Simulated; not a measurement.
Np, 93 electrons, occupied as [Rn] 5f4 6d1 7s2.

All-electron calculation, Dirac Kohn-Sham, AM05, spin-unpolarised, spherical densities, point nucleus; open shells are shared between the two j in proportion to 2j + 1. Program: a radial shooting solver on a logarithmic mesh with Libxc functionals.

Energy parts (eV):
part                       energy
total                  -785475.31
kinetic                 969721.94
electron-nucleus      -2034736.40
Hartree                 292451.96
exchange-correlation    -12912.80

Orbitals (lengths in bohr, moments of r in powers of bohr; r(90%) holds 90 % of the orbital's charge):
[
 {"orbital": "1s1/2", "occ.": "2", "eigenvalue (eV)": "-118857.2", "r(90%)": "0.0249", "small-component weight": "1.31e-01"},
 {"orbital": "2s1/2", "occ.": "2", "eigenvalue (eV)": "-22290.60", "r(90%)": "0.0880", "small-component weight": "3.09e-02"},
 {"orbital": "2p1/2", "occ.": "2", "eigenvalue (eV)": "-21498.35", "r(90%)": "0.0762", "small-component weight": "3.10e-02"},
 {"orbital": "2p3/2", "occ.": "4", "eigenvalue (eV)": "-17460.96", "r(90%)": "0.0899", "small-component weight": "2.61e-02"},
 {"orbital": "3s1/2", "occ.": "2", "eigenvalue (eV)": "-5646.966", "r(90%)": "0.214", "small-component weight": "1.06e-02"},
 {"orbital": "3p1/2", "occ.": "2", "eigenvalue (eV)": "-5287.800", "r(90%)": "0.206", "small-component weight": "1.06e-02"},
 {"orbital": "3p3/2", "occ.": "4", "eigenvalue (eV)": "-4354.904", "r(90%)": "0.232", "small-component weight": "9.12e-03"},
 {"orbital": "3d3/2", "occ.": "4", "eigenvalue (eV)": "-3790.004", "r(90%)": "0.207", "small-component weight": "9.02e-03"},
 {"orbital": "3d5/2", "occ.": "6", "eigenvalue (eV)": "-3601.850", "r(90%)": "0.214", "small-component weight": "8.66e-03"},
 {"orbital": "4s1/2", "occ.": "2", "eigenvalue (eV)": "-1448.141", "r(90%)": "0.451", "small-component weight": "3.87e-03"},
 {"orbital": "4p1/2", "occ.": "2", "eigenvalue (eV)": "-1286.140", "r(90%)": "0.453", "small-component weight": "3.77e-03"},
 {"orbital": "4p3/2", "occ.": "4", "eigenvalue (eV)": "-1041.341", "r(90%)": "0.505", "small-component weight": "3.20e-03"},
 {"orbital": "4d3/2", "occ.": "4", "eigenvalue (eV)": "-784.4789", "r(90%)": "0.512", "small-component weight": "3.00e-03"},
 {"orbital": "4d5/2", "occ.": "6", "eigenvalue (eV)": "-739.6232", "r(90%)": "0.528", "small-component weight": "2.86e-03"},
 {"orbital": "4f5/2", "occ.": "6", "eigenvalue (eV)": "-401.5593", "r(90%)": "0.534", "small-component weight": "2.52e-03"},
 {"orbital": "4f7/2", "occ.": "8", "eigenvalue (eV)": "-389.7568", "r(90%)": "0.542", "small-component weight": "2.47e-03"},
 {"orbital": "5s1/2", "occ.": "2", "eigenvalue (eV)": "-324.3495", "r(90%)": "0.922", "small-component weight": "1.26e-03"},
 {"orbital": "5p1/2", "occ.": "2", "eigenvalue (eV)": "-260.9071", "r(90%)": "0.966", "small-component weight": "1.16e-03"},
 {"orbital": "5p3/2", "occ.": "4", "eigenvalue (eV)": "-201.8945", "r(90%)": "1.08", "small-component weight": "9.69e-04"},
 {"orbital": "5d3/2", "occ.": "4", "eigenvalue (eV)": "-109.2844", "r(90%)": "1.23", "small-component weight": "7.74e-04"},
 {"orbital": "5d5/2", "occ.": "6", "eigenvalue (eV)": "-100.5126", "r(90%)": "1.27", "small-component weight": "7.31e-04"},
 {"orbital": "6s1/2", "occ.": "2", "eigenvalue (eV)": "-49.7573", "r(90%)": "2.04", "small-component weight": "3.08e-04"},
 {"orbital": "6p1/2", "occ.": "2", "eigenvalue (eV)": "-31.2974", "r(90%)": "2.32", "small-component weight": "2.46e-04"},
 {"orbital": "6p3/2", "occ.": "4", "eigenvalue (eV)": "-21.6331", "r(90%)": "2.68", "small-component weight": "1.85e-04"},
 {"orbital": "5f5/2", "occ.": "1.71429", "eigenvalue (eV)": "-4.7085", "r(90%)": "2.26", "small-component weight": "3.27e-04"},
 {"orbital": "7s1/2", "occ.": "2", "eigenvalue (eV)": "-4.2718", "r(90%)": "5.85", "small-component weight": "3.73e-05"},
 {"orbital": "5f7/2", "occ.": "2.28571", "eigenvalue (eV)": "-3.7416", "r(90%)": "2.36", "small-component weight": "3.11e-04"},
 {"orbital": "6d3/2", "occ.": "0.4", "eigenvalue (eV)": "-2.5606", "r(90%)": "4.94", "small-component weight": "6.61e-05"},
 {"orbital": "6d5/2", "occ.": "0.6", "eigenvalue (eV)": "-2.0373", "r(90%)": "5.35", "small-component weight": "5.68e-05"},
 {"orbital": "7p1/2", "occ.": "0", "eigenvalue (eV)": "-1.5370", "r(90%)": "8.07", "small-component weight": "1.94e-05"},
 {"orbital": "7p3/2", "occ.": "0", "eigenvalue (eV)": "-0.9419", "r(90%)": "9.77", "small-component weight": "1.35e-05"}
]

The highest occupied level is 6d5/2 at -2.037 eV. Summed over all electrons, <r^2> = 102.8 bohr^2, which gives a Langevin (diamagnetic) susceptibility term of -81.4 x 10^-6 cm^3/mol.

Cost: the run behind this took 0.35 s of wall time on one thread of Arm Neoverse N1. The host was shared, so the time is rough.
